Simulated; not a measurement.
Reactions of `CB(S)Br`.

Computed with an electronic-structure code on PBE0-D4/def2-TZVP structures; ΔE is electronic, products minus reactants. CCSD(T)/CBS is the MP2 limit (def2-TZVPP, def2-QZVPP) plus CCSD(T) − MP2 in def2-TZVPP, frozen cores. This one scheme is used for every species, atoms too. Functionals use def2-TZVPP. Open shells (•) are unrestricted, without spin–orbit coupling. Spin–orbit coupling would lower the free atoms: a little for B, C, S; clearly for Br. For Br, Ge outer-core shells are correlated without core-valence functions, so the limit isn't a true one: a few kJ/mol of doubt a bond, and 10 to 20 or more in all where bonds break to atoms. Scalar relativity is left out up to krypton. Each species was taken in one conformer, which may not be the lowest.

```
                                                       reaction  CCSD(T)/CBS(def2) (kJ/mol)
                                   `CB(S)Br` + H₂ → `CBS` + HBr                          60
                              `CB(S)Br` + NH₃ → `NB(S)Br` + CH₄                        -103
                          `CB(S)Br` → B• + Br• + C• + 4 H• + S•                           ?
                           `CB(S)Br` + CH₃OH → `COB(C)Br` + H₂S                         -66
                             `CB(S)Br` + HCl → `SB(Cl)Br` + CH₄                         -69
                                `CB(S)Br` → `C[B]Br`• + `[SH]`•                         464
`CB(S)Br` + `[F][GeH2][SiH2]S` → `SB(S)Br` + `C[SiH2][GeH2][F]`                          -3
                     `CB(S)Br` + silanol → `CB(S)O[SiH3]` + HBr                           ?
                           `CB(S)Br` + CH₃SH → `CSB(C)Br` + H₂S                         -14
                  `CB(S)Br` + `CCCCC=O` → `CCB(S)Br` + `CCCC=O`                           ?
```

Problem. Fill in the missing values. (Best estimate.)

Solution. The calculation gave: `CB(S)Br` → B• + Br• + C• + 4 H• + S•: +2848.3 kJ/mol; `CB(S)Br` + silanol → `CB(S)O[SiH3]` + HBr: -39.4 kJ/mol; `CB(S)Br` + `CCCCC=O` → `CCB(S)Br` + `CCCC=O`: +5.7 kJ/mol.

Largest T1 diagnostic: 0.014, for B•.

Wall-clock times of runs on species here (2 to 16 atoms): PBE0-D4/def2-TZVPP single point (24 runs), 0.05 to 12 s each on 2 to 4 threads, plus one NVIDIA H100 GPU for one of the runs; PBE0-D4/def2-TZVP vibrational analysis (19 runs), 0.15 s to 5.1 min each on 2 to 4 threads, plus one NVIDIA H100 GPU for one of the runs. They ran on various AMD EPYC, Arm Neoverse and Intel Xeon processors (where recorded). Some hosts and some GPUs were shared, so the times are rough. The program was a development build.
